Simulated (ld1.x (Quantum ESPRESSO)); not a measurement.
# americium: excitation energies, all-electron against PAW

```json
{"Element": "Am (Z = 95)", "Generator": "ld1.x (Quantum ESPRESSO) 7.5", "Type": "PAW", "Functional": "PBE", "Relativity": "non-relativistic", "Frozen core": "[Xe] 4f14 5d10 5f7", "Valence charge": "10", "Reference configuration": "6s2 6p6 6d0 7s1.5 7p0.5", "Partial waves": "6s (bound): rcut 2.25, rcutus 2.40 bohr; 7s (bound): rcut 2.25, rcutus 2.40 bohr; 6p (bound): rcut 3.20, rcutus 3.40 bohr; 7p (bound): rcut 3.20, rcutus 3.40 bohr; 6d (bound, empty): rcut 3.35, rcutus 4.25 bohr; 6d channel at 2.8 Ry: rcut 3.35, rcutus 4.25 bohr", "Local potential": "all-electron potential smoothed inside 2.30 bohr (lloc = -1)", "Core correction": "Bessel-smoothed model core, default radius (core density twice the valence density)", "Augmentation charge": "BESSEL, radius 1.80 bohr"}
```

Energies are relative to the spin-unpolarised reference configuration 6s2 6p6 6d0 7s1.5 7p0.5; without spin polarisation the order of configurations can differ from experiment. Not all tests gave a result: test run stopped at test 6 of 7 (negative rho).

Its overlap operator is not positive definite in a basis up to 400 Ry (lowest eigenvalue p -0.30), so the file is unfit for use: the generalised eigenproblem breaks down once the basis is large enough, and its test numbers describe a broken file.

```tsv
valence configuration	charge	ΔE all-electron (eV)	error AE − PS (meV)
6s2 6p6 6d0 7s2 7p0	0	-0.954	+2.4
6s2 6p6 6d0 7s1 7p0	+1	4.419	-0.5
6s2 6p6 6d0 7s0 7p0	+2	14.420	-12
6s2 6p6 6d0.5 7s1.5 7p0	0	-0.590	-1.3
6s2 6p6 6d0 7s0 7p1	+1	6.866	+11
```

Levels in the configuration 6s2 6p6 6d0 7s0 7p1:

```csv
level,all-electron (eV),pseudo (eV)
6s,-42.436,-42.385
6p,-27.978,-27.926
7p,-5.682,-5.695
```

The ghost test of this file was not conclusive.

The calculation behind this took 2 s of wall time on one thread (processor not recorded).
